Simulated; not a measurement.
Exchange energies: the exact (Fock) value of the Kohn-Sham orbitals and density-functional approximations, as 100 (|E| - |E exact|)/|E exact|, negative where the magnitude is too small. Species: Rg [Rn] 5f14 6d10 7s1; B+ [He] 2s2. Calculated with a radial shooting solver on a logarithmic mesh with Libxc functionals: non-relativistic Kohn-Sham, exchange-only LDA, spin-polarised, spherical densities, point nucleus. Every spin shell is full or empty, so the densities are truly spherical. Functionals are evaluated on that one density, not self-consistently.

| functional | Rg | B+ |
|---|---|---|
| exact (hartree) | -586.687 | -3.44916 |
| LDA | -3.29 | -12.95 |
| B88 | +0.03 | -0.15 |
| PBE | -0.35 | -0.95 |
| PBEsol | -1.59 | -5.30 |
| revPBE | -0.28 | +0.29 |
| RPBE | -0.26 | +0.65 |
| PW91 | +0.01 | -0.61 |
| OPTX | +2.25 | 0.00 |
| WC | -0.56 | -3.03 |
| SOGGA | -1.60 | -5.45 |
| B86b | -0.05 | -0.08 |
| SCAN | -0.05 | -0.26 |
| r2SCAN | -0.27 | -0.32 |
| TASK | -1.62 | -2.49 |
| MVS | 0.00 | -0.46 |

Of two timed runs behind this, the shorter needed 0.12 s of wall time and the longer 0.52 s, on one thread of Arm Neoverse N1. The hosts were shared, so the times are rough.
